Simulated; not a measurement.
A set of 12 reactions (isomerisation), with CCSD(T)/CBS values in kJ/mol:

```
                                  reaction      ΔE
           `BOC(C)[SiH3]` → `BCC(O)[SiH3]`   151.3
         `C[SiH2]C(F)BF` → `C[Si](C)(F)BF`  -213.6
                     `O=CCCl` → `CC(=O)Cl`   -64.3
   `CO[CH2][AlH][CH3]` → `C[CH]([AlH2])CO`   -11.4
         `BOC(=C)[SiH3]` → `B/C=C/O[SiH3]`     3.5
              `FC(F)[SiH3]` → `C[SiH](F)F`  -480.9
`C#[C][GeH]([CH3])[F]` → `FC#C[CH2][GeH3]`   259.8
  `C[SiH](C)[SiH2]F` → `CC(F)[SiH2][SiH3]`   263.6
          `FC1(Cl)CCC1` → `C/C(F)=C(/C)Cl`   -18.1
    `CC[SiH2]O[SiH3]` → `C[SiH](C)O[SiH3]`   -61.0
               `C#CCOC=O` → `C=C1CC(=O)O1`   -92.7
       `FC1=C[SiH2]BC1` → `C#C[SiH2]B(C)F`  -110.1
```

Calculated with an electronic-structure code (gas phase, PBE0-D4/def2-TZVP geometries, no zero-point term in ΔE). CCSD(T)/CBS adds triple-zeta CCSD(T) − MP2 to the extrapolated MP2 energy (def2 sets, frozen cores). Double bonds are as drawn, so ΔE can hold a change between cis and trans. Functionals use def2-TZVPP. For Ge outer-core shells are correlated without core-valence functions, which leaves a few kJ/mol of doubt a bond. Scalar relativity is left out up to krypton. One conformer a species, not always the lowest.

Problem. Give the mean, mean absolute and largest difference (level minus CCSD(T)/CBS, kJ/mol) for: PBE-D4, r2SCAN-D4, PBE0-D4, ωB97X-V, PBE, r2SCAN, PBE0, HF/def2-TZVPP, SCS-MP2/def2-TZVPP, HF/def2-QZVPP, MP2/def2-QZVPP, HF/CBS(def2), MP2/CBS(def2), CCSD/CBS(def2). (An estimate is asked.)

Solution. Computed: 
```tsv
level	mean	mean absolute	largest
PBE-D4	-0.7	17.1	42.3
r2SCAN-D4	-2.1	11.0	-22.7
PBE0-D4	-0.4	14.0	34.7
ωB97X-V	2.0	11.0	25.4
PBE	-1.2	17.0	42.7
r2SCAN	-2.2	11.1	-22.7
PBE0	-0.9	14.1	31.7
HF/def2-TZVPP	0.6	7.7	-21.8
SCS-MP2/def2-TZVPP	0.5	4.0	-11.8
HF/def2-QZVPP	0.4	7.3	-22.5
MP2/def2-QZVPP	-1.6	6.8	-19.4
HF/CBS(def2)	0.4	7.2	-22.6
MP2/CBS(def2)	-1.9	7.1	-21.7
CCSD/CBS(def2)	0.0	1.6	4.0
```

The largest T1 diagnostic in the set is 0.015, for `C#CCOC=O` (customary mark 0.02).

CCSD(T)/CBS is a level of theory with its own doubt, and the functionals carry their triple-zeta basis error, so these figures describe this set and don't rank the functionals.

Wall times of runs on species here (7 to 15 atoms): PBE-D4/def2-TZVPP single point (24 runs), 1.2 to 6.5 s each on 2 to 4 threads, plus one NVIDIA H100 GPU for 4 of the runs; r2SCAN-D4/def2-TZVPP single point (24 runs), 2.3 to 11 s each on 2 to 4 threads, plus one NVIDIA H100 GPU for 4 of the runs; PBE0-D4/def2-TZVP relaxation (24 runs), 10 to 89 s each on 2 to 4 threads, plus one NVIDIA H100 GPU for 5 of the runs; CCSD(T)/def2-TZVPP single point (24 runs), 3.6 s to 24 min each on 2 to 4 threads, plus one NVIDIA H100 GPU for 6 of the runs. They ran on various AMD EPYC and Arm Neoverse processors. The hosts and some GPUs were shared, and the program was a development build.
